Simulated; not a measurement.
Reactions of `C=C1CC1(F)[SiH3]`.

Gas-phase electronic energies from the program, PBE0-D4/def2-TZVP geometries. CCSD(T)/CBS is the MP2 limit (def2-TZVPP, def2-QZVPP) plus CCSD(T) − MP2 in def2-TZVPP, frozen cores. This one scheme is used for every species. Each species was taken in one conformer, which may not be the lowest.

(1) Order these by ΔE at CCSD(T)/CBS, lowest first. (An estimate is asked.)
A. `C=C1CC1(F)[SiH3]` + `C[SiH]1B[SiH2]1` → `C[SiH]1[SiH2]B1[SiH3]` + `C=C1CC1F`
B. `C=C1CC1(F)[SiH3]` + `OC(O)[SiH3]` → `OC([SiH3])O[SiH3]` + `C=C1CC1F`
C. `C=C1CC1(F)[SiH3]` + `O[Si]O[SiH3]` → `[SiH3]O[Si]O[SiH3]` + `C=C1CC1F`
D. `C=C1CC1(F)[SiH3]` + `C#C[SiH2]S` → `C#C[SiH2]S[SiH3]` + `C=C1CC1F`

Largest T1 diagnostic: 0.014, for `O[Si]O[SiH3]`.

## Answers

(1) C (-1.02 eV), B (-0.91 eV), D (-0.72 eV), A (-0.26 eV).

Wall-clock times of runs on species here: PBE0-D4/def2-TZVP vibrational analysis (6 runs), 83 s to 4.7 min each. They ran on 2 to 4 threads of various AMD EPYC, Arm Neoverse and Intel Xeon processors. Shared hosts; development build.
